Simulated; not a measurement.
Question: The uranium ion U85+, [He] 2s2 2p3. Calculated with a radial shooting solver on a logarithmic mesh with Libxc functionals: non-relativistic Kohn-Sham, LDA (Slater exchange, Perdew-Wang correlation), spin-polarised, spherical densities, point nucleus. Every spin shell is full or empty, so the densities are truly spherical. Functionals are evaluated on that one density, not self-consistently. Rank these orbital-free kinetic functionals by their error against the exact value of the orbitals, and give that value: Thomas-Fermi, von Weizsacker, TF + vW, TF + vW/9, TF + vW/5, revAPBEK, Pearson, Ernzerhof.

Answer: Exact: 13347.7 hartree. From best to worst, with 100 (|E| - |E exact|)/|E exact| (equal figures are ties): revAPBEK +0.46, TF + vW/9 -0.47, Ernzerhof +0.77, Pearson -2.52, TF + vW/5 +5.46, Thomas-Fermi -7.88, von Weizsacker -33.30, TF + vW +58.82.

The calculation behind this took 0.06 s (wall time) on one thread (processor not recorded).
